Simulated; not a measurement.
Problem. Method: Dirac Kohn-Sham, BLYP, spin-unpolarised, spherical densities, finite nucleus; open shells fill j = l - 1/2 first; Fermi nuclear charge, rms radius of each element as measured or else 0.836 A^(1/3) + 0.57 fm; computed with a radial shooting solver on a logarithmic mesh with Libxc functionals. Each species is in its NIST ground configuration. Rank Bh, Rf, Hs, Sg, Db by radius at which the density is 0.001 e/bohr^3 (bohr), largest first.

Solution. Rf 4.97, Db 4.90, Sg 4.81, Bh 4.73, Hs 4.65.

Run times: 10 timed runs behind this took 0.19 to 0.21 s of wall time each (median 0.2 s), on one thread (processor not recorded).
